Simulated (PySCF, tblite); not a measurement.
Isomers of C4H6O2Si. Level: GFN2-xTB in tblite, geometry and Hessian alike; calculated harmonic values, unscaled, isolated species. The method is semi-empirical: single wavenumbers can be off by several per cent or more. Modes of hydrogen on silicon can be 10 to 20 % off. One conformer each.

Electronic energies: PBE0/pcSseg-1 single points on the GFN2-xTB geometries (PySCF, gas phase).

| SMILES | electronic energy, lowest = 0 (kJ/mol) |
| --- | --- |
| O=C1CCC(=O)[SiH2]1 | 60.4 |
| O=C1OCC=C1[SiH3] | 0.0 |
| O=C=C(C=O)C[SiH3] | 83.8 |
| O=COC1=C[C@H]1[SiH3] | 270.1 |

**Question.** How do GFN2-xTB zero-point energies change the relative energies?

**Answer.** 
| SMILES | ZPE (kJ/mol) | of it from modes above 1550 cm⁻¹ | electronic (kJ/mol) | with ZPE, lowest = 0 (kJ/mol) | lowest mode (cm⁻¹) | rings |
| --- | --- | --- | --- | --- | --- | --- |
| O=C1OCC=C1[SiH3] | 225.4 | 115.3 | 0.0 | 0.0 | 58 | 1 |
| O=C1CCC(=O)[SiH2]1 | 231.2 | 119.8 | 60.4 | 66.3 | 39 | 1 |
| O=C=C(C=O)C[SiH3] | 219.8 | 117.3 | 83.8 | 78.3 | 46 | 0 |
| O=COC1=C[C@H]1[SiH3] | 217.2 | 116.6 | 270.1 | 261.9 | 40 | 1 |

The zero-point energies span 14.0 kJ/mol, from `O=COC1=C[C@H]1[SiH3]` to `O=C1CCC(=O)[SiH2]1`. The order is unchanged.

**Question.** And how do the electronic energies of GFN2-xTB itself compare?

**Answer.** `O=C1OCC=C1[SiH3]` 0.0; `O=C1CCC(=O)[SiH2]1` 108.9; `O=C=C(C=O)C[SiH3]` 118.8; `O=COC1=C[C@H]1[SiH3]` 249.7 kJ/mol, lowest = 0. Against the energies above, taken from the same isomer `O=C1OCC=C1[SiH3]`, the largest difference is 48.5 kJ/mol.

**Question.** What do entropy and thermal enthalpy add at 298.15 K and 1 bar (rigid rotor, harmonic oscillator, one conformer each)?

**Answer.** 
```
              SMILES  point group  symmetry number  S (J/(mol K))  H − H(0) (kJ/mol)  ZPE + H − H(0) − TS (kJ/mol)
    O=C1OCC=C1[SiH3]           Cs                1          361.8              22.59                         140.1
  O=C1CCC(=O)[SiH2]1           C2                2          355.5              22.59                         147.8
   O=C=C(C=O)C[SiH3]           C1                1          391.3              25.95                         129.1
O=COC1=C[C@H]1[SiH3]           C1                1          388.7              25.37                         126.7
```

Wall times with 13 atoms in the input: PBE0/pcSseg-1 NMR shielding in PySCF (4 runs), 18 to 69 s each. They ran on one thread of various Arm Neoverse and Intel Xeon processors. Each time covers all that its run computed. The hosts were shared, so the times are rough.
